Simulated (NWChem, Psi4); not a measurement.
## CH2NOSn (SMILES O=C=[N][SnH2]): the electronic atomisation energy, rung by rung

The species is CH2NOSn (6 atoms), meant as a doublet with charge 0. SMILES: `O=C=[N][SnH2]`. The coordinates come from a PBE0-D4/def2-TZVP relaxation.

Each level gives the electronic atomisation energy (eV). The values are calculated. Electronic energies at fixed atoms, without zero-point motion or spin-orbit coupling.

```csv
level,kind,program,value (eV)
UHF/def2-SVP (core potential),Hartree–Fock,NWChem,13.91
U-revPBE/def2-SVP (core potential),GGA,Psi4,22.52
UBLYP/def2-SVP (core potential),GGA,Psi4,22.81
UB3LYP/def2-SVP (core potential),global hybrid,NWChem,22.34
UM06-2X/def2-SVP (core potential),hybrid meta-GGA,NWChem,22.21
U-wB97M-V/def2-SVP (core potential),range-separated hybrid,Psi4,22.63
UMP2/def2-SVP (core potential),perturbation theory,NWChem,21.44
UMP3/def2-SVP (core potential),perturbation theory,Psi4,20.11
```

The values span 13.91 to 22.81 eV. In the correlated wave-function rows the outer d shell of Sn is correlated, in sets not made for it.

Wall-clock times: Psi4 (24 runs), 1.6 to 76 s each. They ran on one thread of various AMD EPYC and Intel Xeon processors. The times give a sense of scale. The hosts were shared with other jobs, which can slow a run.
